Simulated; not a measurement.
Reactions of C2H6ClNOSi (`N[SiH](C=O)CCl`).

Program: an electronic-structure code. Geometries: PBE0-D4/def2-TZVP. ΔE: electronic, gas phase. CCSD(T)/CBS adds triple-zeta CCSD(T) − MP2 to the extrapolated MP2 energy (def2 sets, frozen cores). This one scheme is used for every species. Functionals use def2-TZVPP. def2 core potentials past Kr. For Br, In outer-core shells are correlated without core-valence functions, which leaves a few kJ/mol of doubt a bond. Scalar relativity is left out up to krypton. Each species was taken in one conformer, which may not be the lowest. Close contacts that the SMILES don't draw, and that count in the energies: In···Cl 2.94 Å in `ClC[CH2][InH2]`.

| reaction | PBE0-D4 (kcal/mol) | r2SCAN-D4 (kcal/mol) | PBE-D4 (kcal/mol) | CCSD(T)/CBS(def2) (kcal/mol) |
| --- | --- | --- | --- | --- |
| `N[SiH](C=O)CCl` + `O[SiH2]S` → `O=C[SiH](O)S` + `N[SiH2]CCl` | -0.3 | -0.5 | -0.5 | -0.1 |
| `N[SiH](C=O)CCl` + `N=CO` → `N[SiH](O)CCl` + `N=CC=O` | -26.7 | -27.9 | -25.0 | -30.8 |
| `N[SiH](C=O)CCl` + HBr → `ClCBr` + `N[SiH2]C=O` | 16.1 | 16.1 | 15.0 | 16.4 |
| `N[SiH](C=O)CCl` + `[CH3][InH2]` → `ClC[CH2][InH2]` + `N[SiH2]C=O` | 6.7 | 6.2 | 6.4 | 5.1 |

Largest T1 diagnostic: 0.015, for `N=CC=O`.

Wall-clock times of runs on species here: PBE0-D4/def2-TZVP vibrational analysis (9 runs), 3.5 s to 2.5 min each. They ran on 2 to 4 threads of various AMD EPYC, Arm Neoverse and Intel Xeon processors (where recorded). Some shared hosts; development build.
